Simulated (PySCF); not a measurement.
Several orderings of computed values.

All species are isolated and taken at one optimised geometry, non-relativistic unless stated; the electronic structure was computed with PySCF and density fitting.

The conformers computed, where there is a choice (atom-mapped SMILES and torsion angles):
- `[F:1][CH2:2][O:3][CH2:4][C@H:5]([F:6])[Cl:7]`: F1–C2–O3–C4 -68°, C2–O3–C4–C5 -75°, O3–C4–C5–F6 81°
- `[CH3:1][O:2][SiH2:3][O:4][CH2:5][O:6][SiH3:7]`: C1–O2–Si3–O4 -178°, O2–Si3–O4–C5 -179°, Si3–O4–C5–O6 101°, O4–C5–O6–Si7 -42°
- `[H]/[N:1]=[CH:2]\[CH:3]1[CH:4]=[CH:5][CH2:6][CH:7]=[CH:8]1`: N1–C2–C3–C4 -13°
- `[CH3:1][c:2]1[cH:3][cH:4][cH:5][cH:6][c:7]1[NH2:8]`: H–N8–C7–C6 155°, H–N8–C7–C6 19°
- `[CH2:1]=[CH:2][C:3]([CH:4]=[CH2:5])=[CH:6][N:7]=[CH2:8]`: C1–C2–C3–C4 -28°, C2–C3–C4–C5 -28°, C3–C6–N7–C8 -176°
- `[CH3:1][CH2:2][CH2:3][O:4][C@H:5]([CH3:6])[F:7]`: C1–C2–C3–O4 -172°, C2–C3–O4–C5 -77°, C3–O4–C5–C6 -165°
- `[CH3:1][CH:2]([CH3:3])[CH2:4][Cl:5]`: C1–C2–C4–Cl5 65°
- `[CH3:1][Si:2]([NH2:3])([NH2:4])[PH2:5]`: H–N3–Si2–C1 58°, H–N3–Si2–C1 -79°, H–N4–Si2–C1 -175°, H–N4–Si2–C1 48°, H–P5–Si2–C1 -66°, H–P5–Si2–C1 -159°
- `[CH3:1][CH2:2][c:3]1[cH:4][cH:5][cH:6][n:7][cH:8]1`: C1–C2–C3–C4 -89°

The conformers of `C[C@H]1CCC=C1C#N` and `CC1=CC[C@H](C#N)C1` aren't listed.

**Question.** Rank by lowest singlet excitation, lowest first (TDDFT PBE0/def2-SVPD at GFN2-xTB geometries).
A. `N(=C/C1C=CCC=C1)/[H]`
B. `C=CC(C=C)=CN=C`
C. `CO[SiH2]OCO[SiH3]`
D. `O([C@@H](F)C)CCC`
E. `CC1=CC[C@H](C#N)C1`
F. `C[C@H]1CCC=C1C#N`
G. `Cc1ccccc1N`
H. `FCOC[C@H](F)Cl`

**Answer.** B (4.04 eV), G (4.91 eV), A (5.03 eV), F (5.86 eV), E (6.34 eV), C (6.78 eV), H (7.35 eV), D (7.90 eV).

**Question.** By how much do the two ends of that ranking differ?

**Answer.** By 3.86 eV, between `CCCO[C@H](C)F` and `C=CC(C=C)=CN=C`.

**Question.** Rank by static isotropic polarisability, highest first (PBE0/def2-SVPD at GFN2-xTB geometries).
A. `c1(N)ccccc1C`
B. `C=CC(C=C)=CN=C`
C. `C(CC)O[C@@H](F)C`
D. `C[C@H]1CCC=C1C#N`

**Answer.** B (110.7 au), A (89.9 au), D (83.8 au), C (68.7 au).

**Question.** Rank by smallest rotational constant, lowest first (GFN2-xTB).
A. `CCCO[C@H](C)F`
B. `C[Si](P)(N)N`
C. `[H]/N=C\C1C=CCC=C1`
D. `CC(C)CCl`

**Answer.** A (1.132 GHz), C (1.622 GHz), D (1.821 GHz), B (1.947 GHz).

**Question.** Give the two extremes of that set in cm⁻¹.

**Answer.** `CCCO[C@H](C)F`: 0.0378 cm⁻¹; `C[Si](N)(N)P`: 0.0649 cm⁻¹.

**Question.** Rank by HOMO–LUMO gap, lowest first (PBE0/def2-SVPD at GFN2-xTB geometries).
A. `N[Si](N)(C)P`
B. `CO[SiH2]OCO[SiH3]`
C. `CC1=CC[C@H](C#N)C1`
D. `FCOC[C@H](F)Cl`

**Answer.** A (6.88 eV), C (7.46 eV), B (8.04 eV), D (8.90 eV).

**Question.** By how much do the two ends of that ranking differ?

**Answer.** By 2.02 eV, between `FCOC[C@H](F)Cl` and `C[Si](N)(N)P`.

**Question.** Rank by electronic spatial extent ⟨r²⟩ about the centre of nuclear charge, lowest first (PBE0/def2-SVPD at GFN2-xTB geometries).
A. `CO[SiH2]OCO[SiH3]`
B. `[H]/N=C\C1C=CCC=C1`
C. `CCCO[C@H](C)F`
D. `CCc1cccnc1`
E. `C(=C(C=C)C=C)N=C`
F. `Cc1ccccc1N`

**Answer.** B (864 bohr²), F (912 bohr²), D (990 bohr²), C (1077 bohr²), E (1192 bohr²), A (1592 bohr²).

**Question.** Give the two extremes of that set in Å².

**Answer.** `[H]/N=C\C1C=CCC=C1`: 242 Å²; `CO[SiH2]OCO[SiH3]`: 446 Å².

**Question.** Rank by dipole moment, highest first (PBE0/def2-SVPD at GFN2-xTB geometries).
A. `Cc1ccccc1N`
B. `CO[SiH2]OCO[SiH3]`
C. `CCc1cccnc1`
D. `C[Si](N)(N)P`
E. `FCOC[C@H](F)Cl`

**Answer.** C (2.49 D), B (2.19 D), A (1.71 D), E (1.51 D), D (1.25 D).

**Question.** By how much do the two ends of that ranking differ?

**Answer.** By 1.24 D, between `CCc1cccnc1` and `C[Si](N)(N)P`.

Run times: 11 timed runs behind this (inputs of 12 to 18 atoms) needed 15 to 94 s of wall time each (median 39 s), on one thread of various AMD EPYC, Arm Neoverse and Intel Xeon processors (where recorded). Some hosts were shared, so the times are rough.
